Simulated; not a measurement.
Frontier orbitals of C$_{9}$H$_{12}$, SMILES `Cc1cc(C)cc(C)c1`.

```xyz
21

C     2.007   -1.130    1.760
C     0.980   -0.546    0.838
C     0.817    0.831    0.738
C    -0.155    1.389   -0.083
C    -0.299    2.876   -0.200
C    -0.977    0.537   -0.813
C    -0.835   -0.844   -0.743
C    -1.704   -1.746   -1.565
C     0.148   -1.369    0.088
H     1.589   -1.287    2.760
H     2.868   -0.469    1.868
H     2.362   -2.098    1.399
H     1.461    1.486    1.319
H     0.016    3.380    0.716
H     0.319    3.265   -1.015
H    -1.331    3.161   -0.409
H    -1.746    0.960   -1.452
H    -1.860   -2.707   -1.072
H    -2.680   -1.295   -1.752
H    -1.246   -1.948   -2.539
H     0.265   -2.447    0.157
```

The species carries charge 0 and has multiplicity 1. The geometry is a stationary point of PBE0-D4/def2-TZVP. Basis def2-TZVPP.

```tsv
functional	HOMO (eV)	LUMO (eV)
BHLYP	-7.48	1.04
```

Question: Give HOMO and LUMO (eV) with LDA (SPW92), PBE, revPBE, BLYP, r2SCAN, B97M-V, PBE0, B3LYP, r2SCANh, r2SCAN0, HSE06 (plane-wave form), CAM-B3LYP, LC-ωPBE, ωB97X-V, ωB97M-V, HF. (Best estimate.)

Answer: The calculation gave: 
| functional | HOMO | LUMO |
| --- | --- | --- |
| LDA (SPW92) | -5.89 | -1.09 |
| PBE | -5.72 | -0.87 |
| revPBE | -5.65 | -0.78 |
| BLYP | -5.54 | -0.72 |
| r2SCAN | -5.87 | -0.67 |
| B97M-V | -5.86 | -0.63 |
| PBE0 | -6.69 | 0.03 |
| B3LYP | -6.48 | -0.17 |
| r2SCANh | -6.24 | -0.34 |
| r2SCAN0 | -6.80 | 0.14 |
| HSE06 (plane-wave form) | -6.30 | -0.35 |
| CAM-B3LYP | -7.89 | 1.09 |
| LC-ωPBE | -9.17 | 2.11 |
| ωB97X-V | -8.84 | 2.08 |
| ωB97M-V | -8.77 | 1.97 |
| HF | -8.58 | 3.53 |

B3LYP here is the variant with VWN-RPA as its local correlation; programs differ in this. LC-ωPBE has ω = 0.4 bohr⁻¹. Positive LUMOs are unbound and depend on the basis.

Wall times of runs on this molecule (21 atoms): LC-wPBE/def2-TZVPP single point, 2.7 s; wB97X-V/def2-TZVPP single point, 3.2 s; PBE0-D4/def2-TZVPP single point, 3.5 s; wB97M-V/def2-TZVPP single point, 5.5 s; B97M-V/def2-TZVPP single point, 5.5 s; PBE0-D4/def2-TZVP relaxation, 11 s. They ran on one NVIDIA H100 GPU, with 2 threads of AMD EPYC 7R13. The hosts and some GPUs were shared, and the program was a development build.
